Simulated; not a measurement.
CH6F2Si2 can be A, `C[SiH](F)[SiH2]F`, or B, `F[SiH2]C(F)[SiH3]`.

Gas-phase electronic energies from the program, PBE0-D4/def2-TZVP geometries. CCSD(T)/CBS adds triple-zeta CCSD(T) − MP2 to the extrapolated MP2 energy (def2 sets, frozen cores). DFT in def2-TZVPP. B3LYP here is the variant with VWN-RPA as its local correlation; programs differ in this. Each species was taken in one conformer, which may not be the lowest.

**Question.** Which is lower in electronic energy at CCSD(T)/CBS, and by how much? (An estimate is asked.)

**Answer.** The program gave: A, by 59.0 kcal/mol.

**Question.** Give E(B) − E(A) in kcal/mol with B2PLYP, r2SCAN-D4, B3LYP-D4, ωB97M-V, MP2/def2-TZVPP, PBE-D4, CCSD/def2-TZVPP. (An estimate is asked.)

**Answer.** Computed: B2PLYP 58.4, r2SCAN-D4 58.6, B3LYP-D4 57.2, ωB97M-V 56.3, MP2/def2-TZVPP 59.7, PBE-D4 57.0, CCSD/def2-TZVPP 58.3. None reverses the order clearly.

Largest T1 diagnostic: 0.012.

From PBE to PBE0 (25 % exact exchange), in def2-TZVPP and without D4, E(B) − E(A) moves by +1.3 kcal/mol.

Wall times of runs on species here (11 atoms): PBE-D4/def2-TZVPP single point (2 runs), 2.4 to 2.7 s each; CCSD(T)/def2-TZVPP single point (2 runs), 2.7 to 3.3 min each. They ran on 4 threads of Arm Neoverse V1. The hosts were shared, and the program was a development build.
